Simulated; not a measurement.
Input (B3LYP-D3(BJ)/def2-TZVP) for SbF3 in a planar C2v triplet state, an excited state (the ground state is the pyramidal closed-shell singlet):

Input:
```yaml
crystal:
  periodic: [false, false, false]
  atoms:
    - {symbol: Sb, position_ang: [0.07980027, 0.06386829, 0.02720555]}
    - {symbol: F, position_ang: [-1.36203063, -1.09010362, -0.46434421]}
    - {symbol: F, position_ang: [-0.74203676, 1.85000802, 0.17766240]}
    - {symbol: F, position_ang: [1.65186583, -1.12182472, 0.13251701]}
basis:
  gaussian:
    orbitals: def2-TZVP
hamiltonian:
  xc: b3lyp
  dispersion: d3bj
magnetization: {spin_polarized: true, initial_magnetization: 2}
phonons: {temperatures: {t_min: 298.15, t_max: 298.15, t_step: 100}}
```

Output:

```
WARN dft: RAYON_NUM_THREADS=1 ignored (pool sized by the plan → 1); use --threads N
Functional definition: B3LYP
integrals: 0.05 GiB planned
904 factors; their error is unknown
mean field: 0.67 GiB planned
mean field evaluation 1: about -14687.8459 eV, gradient 4.2e1 eV
mean field evaluation 2: about -14667.9841 eV, gradient 9.2e1 eV
mean field evaluation 4: about -14693.2744 eV, gradient 1.5e0 eV
mean field evaluation 8: about -14693.4509 eV, gradient 2.9e-1 eV
mean field evaluation 16: about -14693.4511 eV, gradient 1.9e-4 eV
mean field -14693.45105605 eV, -539.9743667310 hartree, gradient 3.1e-5 eV, S^2 2.006699; 0 other end points of the search recorded, 0 dependent functions left out
the calculation of the forces begins
reference -14693.45126495 eV, -539.9743744079 hartree; 26, 24 occupied and 117, 119 virtual orbitals, 904 factors
these checks for a lower state are left out or cut short: stability, starts, cluster_reference, orbital_swaps, neighbouring_geometries, increment
integrals: 0.05 GiB planned
904 factors; their error is unknown
mean field: 0.67 GiB planned
mean field -14693.45099339 eV, -539.9743644281 hartree, gradient 2.9e-6 eV, S^2 2.006695; 0 other end points of the search recorded, 0 dependent functions left out
the calculation of the forces begins
reference -14693.45120228 eV, -539.9743721047 hartree; 26, 24 occupied and 117, 119 virtual orbitals, 904 factors
these checks for a lower state are left out or cut short: stability, starts, cluster_reference, orbital_swaps, neighbouring_geometries, increment
integrals: 0.05 GiB planned
904 factors; their error is unknown
mean field: 0.67 GiB planned
mean field evaluation 32: about -14693.4510 eV, gradient 1.2e-6 eV
mean field -14693.45099352 eV, -539.9743644331 hartree, gradient 1.3e-6 eV, S^2 2.006702; 0 other end points of the search recorded, 0 dependent functions left out
the calculation of the forces begins
reference -14693.45120243 eV, -539.9743721103 hartree; 26, 24 occupied and 117, 119 virtual orbitals, 904 factors
these checks for a lower state are left out or cut short: stability, starts, cluster_reference, orbital_swaps, neighbouring_geometries, increment
integrals: 0.05 GiB planned
904 factors; their error is unknown
mean field: 0.67 GiB planned
mean field -14693.45101969 eV, -539.9743653948 hartree, gradient 2.1e-6 eV, S^2 2.006693; 0 other end points of the search recorded, 0 dependent functions left out
the calculation of the forces begins
reference -14693.45122859 eV, -539.9743730719 hartree; 26, 24 occupied and 117, 119 virtual orbitals, 904 factors
these checks for a lower state are left out or cut short: stability, starts, cluster_reference, orbital_swaps, neighbouring_geometries, increment
integrals: 0.05 GiB planned
904 factors; their error is unknown
mean field: 0.67 GiB planned
mean field -14693.45104347 eV, -539.9743662687 hartree, gradient 2.2e-6 eV, S^2 2.006704; 0 other end points of the search recorded, 0 dependent functions left out
the calculation of the forces begins
reference -14693.45125236 eV, -539.9743739453 hartree; 26, 24 occupied and 117, 119 virtual orbitals, 904 factors
these checks for a lower state are left out or cut short: stability, starts, cluster_reference, orbital_swaps, neighbouring_geometries, increment
integrals: 0.05 GiB planned
904 factors; their error is unknown
mean field: 0.67 GiB planned
mean field -14693.45104692 eV, -539.9743663954 hartree, gradient 1.3e-6 eV, S^2 2.006687; 0 other end points of the search recorded, 0 dependent functions left out
the calculation of the forces begins
reference -14693.45125582 eV, -539.9743740725 hartree; 26, 24 occupied and 117, 119 virtual orbitals, 904 factors
these checks for a lower state are left out or cut short: stability, starts, cluster_reference, orbital_swaps, neighbouring_geometries, increment
integrals: 0.05 GiB planned
904 factors; their error is unknown
mean field: 0.67 GiB planned
mean field -14693.45104788 eV, -539.9743664307 hartree, gradient 1.3e-6 eV, S^2 2.006710; 0 other end points of the search recorded, 0 dependent functions left out
the calculation of the forces begins
reference -14693.45125677 eV, -539.9743741072 hartree; 26, 24 occupied and 117, 119 virtual orbitals, 904 factors
these checks for a lower state are left out or cut short: stability, starts, cluster_reference, orbital_swaps, neighbouring_geometries, increment
integrals: 0.05 GiB planned
904 factors; their error is unknown
mean field: 0.67 GiB planned
mean field evaluation 64: about -14693.2802 eV, gradient 3.0e-1 eV
mean field -14693.45102269 eV, -539.9743655049 hartree, gradient 1.3e-6 eV, S^2 2.006679; 0 other end points of the search recorded, 0 dependent functions left out
the calculation of the forces begins
reference -14693.45123159 eV, -539.9743731819 hartree; 26, 24 occupied and 117, 119 virtual orbitals, 904 factors
these checks for a lower state are left out or cut short: stability, starts, cluster_reference, orbital_swaps, neighbouring_geometries, increment
integrals: 0.05 GiB planned
904 factors; their error is unknown
mean field: 0.67 GiB planned
mean field -14693.45104748 eV, -539.9743664161 hartree, gradient 1.3e-6 eV, S^2 2.006718; 0 other end points of the search recorded, 0 dependent functions left out
the calculation of the forces begins
reference -14693.45125637 eV, -539.9743740927 hartree; 26, 24 occupied and 117, 119 virtual orbitals, 904 factors
Total energy: -14693.54868635 eV, -539.9779545782 hartree
Atom 0 at     0.079800     0.063868     0.027206 Å, force    -0.000311    -0.000249    -0.000106 eV/Å
Atom 1 at    -1.362031    -1.090104    -0.464344 Å, force    -0.000613    -0.000491    -0.000209 eV/Å
Atom 2 at    -0.742037     1.850008     0.177662 Å, force     0.000666     0.000116     0.000154 eV/Å
Atom 3 at     1.651866    -1.121825     0.132517 Å, force     0.000258     0.000623     0.000161 eV/Å
Dipole moment:     0.174659     0.139789     0.059545 e Å
Vibrations: 48.88 151.96 196.19 496.19 500.35 611.39 cm⁻¹, zero-point energy 0.124292 eV
```
